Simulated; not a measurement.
Computed with an electronic-structure code on PBE0-D4/def2-TZVP structures; ΔE is electronic, products minus reactants. CCSD(T)/CBS adds triple-zeta CCSD(T) − MP2 to the extrapolated MP2 energy (def2 sets, frozen cores). Functionals use def2-TZVPP. For Sc outer-core shells are correlated without core-valence functions, which leaves a few kJ/mol of doubt a bond. Scalar relativity is left out up to krypton. One conformer a species, not always the lowest.

Reaction (redistribution): `C[O][Al]([OH])[O][SiH3]` + `[NH2][Sc]([OH])[OH]` → `C[O][Al]([OH])[OH]` + `[NH2][Sc]([OH])[O][SiH3]`

| level | ΔE (eV) |
| --- | --- |
| PBE-D4 | -0.06 |
| PBE-QIDH | -0.05 |
| MP2/def2-TZVPP | -0.05 |
| MP2/def2-QZVPP | -0.06 |

(1) What does CCSD(T)/CBS give? (An estimate is asked.)

Largest T1 diagnostic among the species: 0.016.

Answers

(1) The program gave: -0.07 eV. The listed levels differ from it by 0.01, 0.02, 0.02, 0.01 eV.

Leaving LDA and LC-ωPBE aside and taking each functional with its dispersion term where it has one, the values, not all of them listed here, spread over 0.06 eV, from revPBE-D4 to CAM-B3LYP-D4. At CCSD(T), def2-SVP lies −0.04 eV from the extrapolated value and def2-TZVPP +0.01 eV.

CCSD(T)/CBS has its own doubt, a few kJ/mol and more with outer-core shells, so smaller differences from it don't rank the levels.

Wall-clock times of runs on species here: PBE0-D4/def2-TZVP vibrational analysis (4 runs), 63 s to 1.9 min each. They ran on 2 to 4 threads of various AMD EPYC and Arm Neoverse processors, plus one NVIDIA H100 GPU for 2 of the runs. Shared hosts and GPUs; development build.
